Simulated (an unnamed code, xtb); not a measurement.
Final energies of Ge(Et)4 (drawn as C[CH2][Ge]([CH2]C)([CH2]C)[CH2]C), multiplicity 1 in kcal/mol relative to the start "reference geometry (rough xTB geometry)", each level at its own relaxed geometry (xtb for GFN2-xTB, else the unnamed code in def2-SVP; the unnamed code runs restricted). An optimiser finds the nearest stationary point, so a lower structure may exist.

PBE started from a stationary point reached with GFN2-xTB; PBE0 started from a stationary point reached with GFN2-xTB, and so inherits that basin.

The structure taken as zero, at PBE0/def2-SVP:

```xyz
29

C     -2.4801     1.6016     0.0254
C     -1.9629     0.1716    -0.0885
Ge    -0.0001     0.0001     0.0000
C      0.6321     0.6240     1.7610
C      2.1334     0.4774     1.9839
C      0.8273     1.0944    -1.4170
C      0.3649     0.7566    -2.8303
C      0.5032    -1.8897    -0.2555
C     -0.0179    -2.8357     0.8210
H     -2.1836     2.0698     0.9778
H     -2.0913     2.2424    -0.7826
H     -3.5803     1.6481    -0.0275
H     -2.3908    -0.4560     0.7118
H     -2.2968    -0.2840    -1.0366
H      0.0723     0.0696     2.5338
H      0.3290     1.6792     1.8715
H      2.4568    -0.5737     1.9100
H      2.7154     1.0458     1.2407
H      2.4403     0.8398     2.9789
H      0.6194     2.1535    -1.1870
H      1.9215     0.9795    -1.3335
H     -0.7223     0.8940    -2.9484
H      0.8542     1.3912    -3.5875
H      0.5873    -0.2898    -3.0950
H      0.1398    -2.2021    -1.2495
H      1.6043    -1.9388    -0.3107
H      0.3572    -2.5632     1.8208
H     -1.1184    -2.8263     0.8768
H      0.2862    -3.8792     0.6360
```
Charge 0, spin multiplicity 1.

Some of these ends are very flat (a mode under 20 cm⁻¹), so their symmetry is not resolved and earns no star.

| start | ends at PBE0 as | GFN2-xTB | PBE | PBE0 |
|---|---|---|---|---|
| reference geometry (rough xTB geometry) | same bonds (S4) | 0.0 | 0.0 | 0.0 |
| torsions set: C1-C2-Ge3-C4 = 90 deg, C2-Ge3-C4-C5 = 120 deg | same bonds (C1); against the zero: another conformation, C–C–Ge–C torsions 41/55/57/58/60/64° against 57/63° | 0.4 | 0.5 | 0.5 |
